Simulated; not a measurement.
At, configuration [Hg] 6p4 5f1 (not the ground configuration). All-electron calculation, Dirac Kohn-Sham, PBE, spin-unpolarised, spherical densities, finite nucleus; open shells fill j = l - 1/2 first; Fermi nuclear charge, rms radius 5.5391 fm. Program: a radial shooting solver on a logarithmic mesh with Libxc functionals.

Unscreened Slater integrals over Kohn-Sham orbitals (eV). Large and small components are both included. Empty in this configuration: 5f7/2.

integral,value
"F0(5f5/2,5f5/2)",1.4369
"F2(5f5/2,5f5/2)",0.83431
"F4(5f5/2,5f5/2)",0.56890
"F0(5f5/2,6p3/2)",1.7636
"F2(5f5/2,6p3/2)",0.086597
"G2(5f5/2,6p3/2)",0.0081931
"G4(5f5/2,6p3/2)",0.0052172
"F0(5f5/2,6p1/2)",1.7639
"G2(5f5/2,6p1/2)",0.0055244
"F0(5f5/2,6s1/2)",1.7642
"G3(5f5/2,6s1/2)",0.0025087
"F0(5f5/2,5f7/2)",1.4368
"F2(5f5/2,5f7/2)",0.83432
"F4(5f5/2,5f7/2)",0.56891
"G2(5f5/2,5f7/2)",0.83432
"G4(5f5/2,5f7/2)",0.56891
"G6(5f5/2,5f7/2)",0.42570
"F0(6p3/2,6p3/2)",9.5101
"F2(6p3/2,6p3/2)",5.1473
"F0(6p3/2,6p1/2)",10.063
"G2(6p3/2,6p1/2)",5.2453
"F0(6p3/2,6s1/2)",10.692
"G1(6p3/2,6s1/2)",6.2321
"F0(6p3/2,5f7/2)",1.7633
"F2(6p3/2,5f7/2)",0.086497
"G2(6p3/2,5f7/2)",0.0081198
"G4(6p3/2,5f7/2)",0.0051710
"F0(6p1/2,6p1/2)",10.762
"F0(6p1/2,6s1/2)",11.587
"G1(6p1/2,6s1/2)",7.7485
"F0(6p1/2,5f7/2)",1.7637
"G4(6p1/2,5f7/2)",0.0034777
"F0(6s1/2,6s1/2)",12.693
"F0(6s1/2,5f7/2)",1.7640
"G3(6s1/2,5f7/2)",0.0024629
"F0(5f7/2,5f7/2)",1.4368
"F2(5f7/2,5f7/2)",0.83434
"F4(5f7/2,5f7/2)",0.56893
"F6(5f7/2,5f7/2)",0.42572

The run behind this took 0.23 s (wall time) on one thread (processor not recorded).
